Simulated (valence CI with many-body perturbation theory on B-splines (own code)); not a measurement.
## Hyperfine factors and g values of Fm XCVI

Calculated by valence CI with perturbative core correlation (CI+MBPT): three valence electrons over a frozen Dirac-Fock core [He], a basis of 11 s, 11 p, 9 d, 7 f, 5 g, 2 h, 1 i functions for each j, with the one-electron correlation potential Σ1, the two-electron term Σ2, the three-electron term Σ3, Breit, model QED; selected CI, second order for the rest (own B-spline code, finite nucleus).

The last digits are not significant, and no measured levels were compared; by estimate large intervals hold to a few tenths of a per cent, small ones and those within an open d or f shell to about a per cent.

A/g_I is the dipole constant over the nuclear g factor μ/I (μ in nuclear magnetons, uniformly magnetised nucleus), B/Q the quadrupole constant per barn. Both hold the static response of the core; the bare values leave it out. Large factors of s and p1/2 electrons are usually good to 5 to 10 %; those of open d and f shells near neutrality can be off by tens of per cent, and small factors of p3/2, d and f electrons come from cancelling terms and can be off by a factor of two or in sign, in half-filled shells by more. B is blank for J = 1/2, where it vanishes, and for nearly pure S terms. Energies count from the lowest level.

Levels are named by their leading jj configuration (3d3/2^4 stands for four electrons in 3d with j = 3/2), which in mixed levels can hold well under half, so a name can repeat and another be missing. Letters in brackets count levels of one name in rising energy.

| Level | E (eV) | g | A/g_I (MHz) | A/g_I bare | B/Q (MHz/b) | B/Q bare |
| --- | --- | --- | --- | --- | --- | --- |
| (2s^2 2p1/2) J=1/2 | 0 | 0.561 | 4.29e+07 | 4.28e+07 |  |  |
| (2s 2p1/2^2) J=1/2 | 471 | 1.925 | 1.17e+08 | 1.16e+08 |  |  |
| (2s^2 2p3/2) J=3/2 | 6213 | 1.265 | 2320000 | 2360000 | 4930000 | 4930000 |
| (2s 2p1/2 2p3/2) J=3/2 [a] | 6543 | 1.577 | 2.54e+07 | 2.52e+07 | 3840000 | 3840000 |
| (2s 2p1/2 2p3/2) J=5/2 | 6585 | 1.255 | 3.35e+07 | 3.33e+07 | 4620000 | 4620000 |
| (2s 2p1/2 2p3/2) J=3/2 [b] | 6707 | 0.944 | -25000 | 142000 | 2280000 | 2280000 |
| (2s 2p1/2 2p3/2) J=1/2 | 6709 | 1.275 | -4.97e+07 | -4.92e+07 |  |  |
| (2p1/2^2 2p3/2) J=3/2 | 7184 | 1.269 | 2190000 | 2290000 | 4830000 | 4830000 |
| (2s 2p3/2^2) J=5/2 | 12777 | 1.387 | 2.55e+07 | 2.53e+07 | 292000 | 293000 |
| (2s 2p3/2^2) J=1/2 | 12948 | 1.888 | 1.18e+08 | 1.17e+08 |  |  |
| (2s 2p3/2^2) J=3/2 | 12949 | 1.138 | -2.09e+07 | -2.06e+07 | -238000 | -238000 |
| (2p1/2 2p3/2^2) J=3/2 | 13315 | 1.405 | -5990000 | -5830000 | 118000 | 119000 |
| (2p1/2 2p3/2^2) J=5/2 | 13332 | 1.124 | 1.04e+07 | 1.05e+07 | -9890 | -9900 |
| (2p1/2 2p3/2^2) J=1/2 | 13428 | 0.561 | 4.32e+07 | 4.30e+07 |  |  |
| (2p3/2^3) J=3/2 | 19604 | 1.260 | 2230000 | 2330000 | -4970000 | -4980000 |
| (2s^2 3s) J=1/2 | 22450 | 1.959 | 3.48e+07 | 3.46e+07 |  |  |
| (2s^2 3p1/2) J=1/2 | 22596 | 0.630 | 1.33e+07 | 1.33e+07 |  |  |
| (2s 2p1/2 3s) J=1/2 [a] | 22761 | 2.342 | 7.02e+07 | 6.95e+07 |  |  |
| (2s 2p1/2 3s) J=3/2 | 22795 | 1.478 | 6.54e+07 | 6.49e+07 | -191000 | -191000 |
| (2s 2p1/2 3s) J=1/2 [b] | 22853 | 0.604 | 6.02e+07 | 5.99e+07 |  |  |
| (2s 2p1/2 3p1/2) J=1/2 [a] | 22882 | 0.217 | -3930000 | -3680000 |  |  |
| (2s 2p1/2 3p1/2) J=3/2 | 22914 | 1.032 | 5.83e+07 | 5.79e+07 | -179000 | -179000 |
| (2s 2p1/2 3p1/2) J=1/2 [b] | 23003 | 1.848 | 1.20e+08 | 1.19e+08 |  |  |
| (2p1/2^2 3s) J=1/2 | 23307 | 1.961 | 3.42e+07 | 3.39e+07 |  |  |
| (2p1/2^2 3p1/2) J=1/2 | 23416 | 0.622 | 1.35e+07 | 1.35e+07 |  |  |
| (2s^2 3p3/2) J=3/2 | 24432 | 1.303 | 725000 | 743000 | 1620000 | 1620000 |
| (2s^2 3d3/2) J=3/2 | 24512 | 0.770 | 459000 | 459000 | 317000 | 318000 |
| (2s 2p1/2 3p3/2) J=3/2 [a] | 24742 | 1.375 | 4900000 | 4870000 | 1590000 | 1600000 |
| (2s 2p1/2 3p3/2) J=5/2 | 24778 | 1.276 | 3.26e+07 | 3.23e+07 | 1420000 | 1420000 |
| (2s 2p1/2 3p3/2) J=3/2 [b] | 24788 | 1.213 | 1.79e+07 | 1.78e+07 | 479000 | 479000 |
| (2s 2p1/2 3p3/2) J=1/2 | 24792 | 1.347 | -5.26e+07 | -5.22e+07 |  |  |
| (2s 2p1/2 3d3/2) J=3/2 [a] | 24808 | 0.581 | -8650000 | -8520000 | 303000 | 304000 |
| (2s 2p1/2 3d3/2) J=5/2 | 24845 | 0.959 | 3.26e+07 | 3.23e+07 | 135000 | 136000 |
| (2s 2p1/2 3d3/2) J=3/2 [b] | 24865 | 1.087 | 3.08e+07 | 3.05e+07 | 209000 | 209000 |
| (2s 2p1/2 3d3/2) J=1/2 | 24871 | 0.456 | -5.32e+07 | -5.27e+07 |  |  |
| (2s^2 3d5/2) J=5/2 | 24938 | 1.173 | 337000 | 336000 | 331000 | 333000 |
| (2s 2p1/2 3d5/2) J=5/2 [a] | 25240 | 1.281 | 6700000 | 6610000 | 317000 | 319000 |
| (2p1/2^2 3p3/2) J=3/2 | 25262 | 1.259 | -7110000 | -7030000 | 1260000 | 1260000 |
| (2s 2p1/2 3d5/2) J=7/2 | 25276 | 1.191 | 2.32e+07 | 2.30e+07 | 123000 | 125000 |
| (2s 2p1/2 3d5/2) J=5/2 [b] | 25291 | 1.067 | 2870000 | 2880000 | 392000 | 394000 |

Time and hardware: the run behind this took 2.3 min of wall time on one thread of Arm Neoverse V1. The host was shared with other jobs, which can slow a run.
